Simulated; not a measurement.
Molecular dynamics of AlH5O2S

Input file:

```yaml
crystal:
  periodic: [false, false, false]
  atoms:
    - { symbol: Al, position_ang: [-0.3857, -0.0951, 0.417] }
    - { symbol: H, position_ang: [-0.3359, 1.4527, -0.8529] }
    - { symbol: O, position_ang: [-1.1228, -1.2927, -0.4165] }
    - { symbol: O, position_ang: [-0.4711, 0.5182, 1.9253] }
    - { symbol: H, position_ang: [0.5838, 1.112, -0.8906] }
    - { symbol: S, position_ang: [2.044, 0.1087, -0.5849] }
    - { symbol: H, position_ang: [-1.5889, -2.0305, -0.7785] }
    - { symbol: H, position_ang: [-0.4378, 0.9183, 2.7789] }
    - { symbol: H, position_ang: [1.7145, -0.6915, -1.5977] }
magnetization:
  spin_polarized: true
basis:
  gaussian: { orbitals: STO-3G }
hamiltonian:
  xc: revpbe
  dispersion: d4
md:
  timestep: 0.5
  n_steps: 150
  ensemble: nve
  temperature: 600.0
  initial_velocities: maxwell_boltzmann
  seed: 709567
```

Launched with:

```bash
$ dft run input.yaml --threads 1 --pin off --max-ram 2048MiB --backend cpu --events-out ev --progress --plain --runs-dir out
```

It starts from a rough guess of a transition structure, not a stationary point.

Output, in part (step lines, the closing report, with atoms numbered from 0):

```
md step     0: t =     0.00 fs  T =   600.0 K  F+E_penalty+E_count = -21344.08514632 eV  E_kin = 0.542892 eV  conserved = -21343.54225432 eV  (25 SCF iters)
[... lines left out ...]
Total energy: -21344.90468402 eV, -784.4107790419 hartree
Atom 0 at    -0.905863     0.397987     0.127906 Å, force     3.779426    -3.918577     6.547435 eV/Å
Atom 1 at    -1.332972     1.663840    -0.369674 Å, force    -0.891863     1.477996    -1.365121 eV/Å
Atom 2 at    -0.707614    -1.328556    -0.196543 Å, force    -2.656734     1.819040    -3.188790 eV/Å
Atom 3 at    -0.241684     0.142976     1.895621 Å, force    -0.469616    -0.477630    -1.946583 eV/Å
Atom 4 at     2.950623     1.156693    -0.657850 Å, force    -1.957457    -2.917979     0.918960 eV/Å
Atom 5 at     2.054924    -0.124834    -0.484727 Å, force     1.938920     3.750418    -2.436511 eV/Å
Atom 6 at    -0.081118    -1.911856     0.300088 Å, force     1.248618     0.159983     1.826967 eV/Å
Atom 7 at    -0.265248     0.645716     2.836469 Å, force    -0.712139     0.688388    -1.858462 eV/Å
Atom 8 at     2.009247    -0.039700    -1.917699 Å, force    -0.279155    -0.581639     1.502104 eV/Å
Dipole moment:     0.132858     0.303090    -0.305784 e Å
```

The steps, from the saved trajectory:

```json
{"time (fs)": "0.0", "T (K)": "600", "potential energy less start (eV)": "0.000", "conserved less start (meV/atom)": "0.00"}
{"time (fs)": "2.5", "T (K)": "509", "potential energy less start (eV)": "0.082", "conserved less start (meV/atom)": "0.00"}
{"time (fs)": "5.0", "T (K)": "571", "potential energy less start (eV)": "0.025", "conserved less start (meV/atom)": "-0.08"}
{"time (fs)": "7.5", "T (K)": "597", "potential energy less start (eV)": "0.005", "conserved less start (meV/atom)": "0.28"}
{"time (fs)": "10.0", "T (K)": "1115", "potential energy less start (eV)": "-0.469", "conserved less start (meV/atom)": "-0.30"}
{"time (fs)": "12.5", "T (K)": "1450", "potential energy less start (eV)": "-0.767", "conserved less start (meV/atom)": "0.21"}
{"time (fs)": "15.0", "T (K)": "2285", "potential energy less start (eV)": "-1.531", "conserved less start (meV/atom)": "-0.65"}
{"time (fs)": "17.5", "T (K)": "2610", "potential energy less start (eV)": "-1.818", "conserved less start (meV/atom)": "0.09"}
{"time (fs)": "20.0", "T (K)": "3023", "potential energy less start (eV)": "-2.197", "conserved less start (meV/atom)": "-0.60"}
{"time (fs)": "22.5", "T (K)": "2329", "potential energy less start (eV)": "-1.564", "conserved less start (meV/atom)": "-0.03"}
{"time (fs)": "25.0", "T (K)": "2201", "potential energy less start (eV)": "-1.451", "conserved less start (meV/atom)": "-0.24"}
{"time (fs)": "27.5", "T (K)": "2338", "potential energy less start (eV)": "-1.577", "conserved less start (meV/atom)": "-0.56"}
{"time (fs)": "30.0", "T (K)": "2154", "potential energy less start (eV)": "-1.404", "conserved less start (meV/atom)": "0.19"}
{"time (fs)": "32.5", "T (K)": "2544", "potential energy less start (eV)": "-1.762", "conserved less start (meV/atom)": "-0.36"}
{"time (fs)": "35.0", "T (K)": "2565", "potential energy less start (eV)": "-1.782", "conserved less start (meV/atom)": "-0.42"}
{"time (fs)": "37.5", "T (K)": "2240", "potential energy less start (eV)": "-1.482", "conserved less start (meV/atom)": "0.26"}
{"time (fs)": "40.0", "T (K)": "2409", "potential energy less start (eV)": "-1.643", "conserved less start (meV/atom)": "-0.63"}
{"time (fs)": "42.5", "T (K)": "1628", "potential energy less start (eV)": "-0.924", "conserved less start (meV/atom)": "0.64"}
{"time (fs)": "45.0", "T (K)": "2402", "potential energy less start (eV)": "-1.638", "conserved less start (meV/atom)": "-0.91"}
{"time (fs)": "47.5", "T (K)": "2509", "potential energy less start (eV)": "-1.728", "conserved less start (meV/atom)": "-0.02"}
{"time (fs)": "50.0", "T (K)": "3100", "potential energy less start (eV)": "-2.263", "conserved less start (meV/atom)": "-0.14"}
{"time (fs)": "52.5", "T (K)": "3863", "potential energy less start (eV)": "-2.958", "conserved less start (meV/atom)": "-0.66"}
{"time (fs)": "55.0", "T (K)": "3301", "potential energy less start (eV)": "-2.443", "conserved less start (meV/atom)": "0.00"}
{"time (fs)": "57.5", "T (K)": "2798", "potential energy less start (eV)": "-1.997", "conserved less start (meV/atom)": "-0.90"}
{"time (fs)": "60.0", "T (K)": "1686", "potential energy less start (eV)": "-0.979", "conserved less start (meV/atom)": "0.38"}
{"time (fs)": "62.5", "T (K)": "2222", "potential energy less start (eV)": "-1.468", "conserved less start (meV/atom)": "-0.05"}
{"time (fs)": "65.0", "T (K)": "3371", "potential energy less start (eV)": "-2.514", "conserved less start (meV/atom)": "-0.81"}
{"time (fs)": "67.5", "T (K)": "2927", "potential energy less start (eV)": "-2.103", "conserved less start (meV/atom)": "0.32"}
{"time (fs)": "70.0", "T (K)": "2855", "potential energy less start (eV)": "-2.048", "conserved less start (meV/atom)": "-0.81"}
{"time (fs)": "72.5", "T (K)": "1773", "potential energy less start (eV)": "-1.061", "conserved less start (meV/atom)": "0.02"}
{"time (fs)": "75.0", "T (K)": "1508", "potential energy less start (eV)": "-0.820", "conserved less start (meV/atom)": "0.18"}
```

The run went to its last step. The conserved energy stayed within 1.2 meV per atom of its start (net change 0.18 meV per atom), so the integration is sound. The system heated up, since it started high on the potential surface and ran downhill. A run of 0.075 ps of so small a system gives no equilibrium averages. The orbitals stay closed-shell, which can raise the energy where a bond breaks towards radicals; this wasn't checked here. Limits of this set-up: minimal basis.

The step under study would form Al1–S6, H2–H5 and break Al1–H2, H5–S6. These pairs go: Al1–S6 2.64 → 3.07 Å, H2–H5 0.98 → 4.32 Å, Al1–H2 2.00 → 1.43 Å, H5–S6 1.80 → 1.57 Å. In the last frame they stand as before the step (other bonds may differ from the relaxed reactants and products). It ends as AlH3O2 + H2S. Pairs count as bonded within 1.25 times the sum of covalent radii (0.12 Å more for H–H).

Last frame:

```xyz
9
Properties=species:S:1:pos:R:3
Al -0.906 0.398 0.128
H -1.333 1.664 -0.370
O -0.708 -1.329 -0.197
O -0.242 0.143 1.896
H 2.951 1.157 -0.658
S 2.055 -0.125 -0.485
H -0.081 -1.912 0.300
H -0.265 0.646 2.837
H 2.009 -0.040 -1.918
```

Time of the run: 4.9 min on 1 thread of Arm Neoverse V2 (shared host), peak memory 0.1 GiB.
